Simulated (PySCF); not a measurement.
Here is a job for PySCF.
```python
from pyscf import gto, scf, dft

mol = gto.M(
    atom='''
C    -1.69798252    0.23809612    0.21380316
C    -0.49840540    0.65244527    0.26932677
Cl    0.92154321   -0.37602988   -0.20355303
H    -2.34367442   -0.56836796   -0.02296368
H    -0.14423266    1.61762752    0.58458570
''',
    basis='6-31g',
    spin=1,
    verbose=4,
    symmetry=True,
)

mf = dft.UKS(mol)
mf.xc = 'r2scan'
mf.kernel()
mf.analyze()
```

Question: Predict the HOMO energy from R2SCAN/6-31G (PySCF).

Answer: -6.58 eV

Question: Predict the nuclear repulsion energy from R2SCAN/6-31G.

Answer: 80.0905 Eh

Question: What is the computed total energy (R2SCAN/6-31G)?

Answer: -537.3692 Eh

Question: Predict the <S^2> from R2SCAN/6-31G.

Answer: 0.766

These values belong to the state on which the SCF converged, which isn't shown to be the lowest.
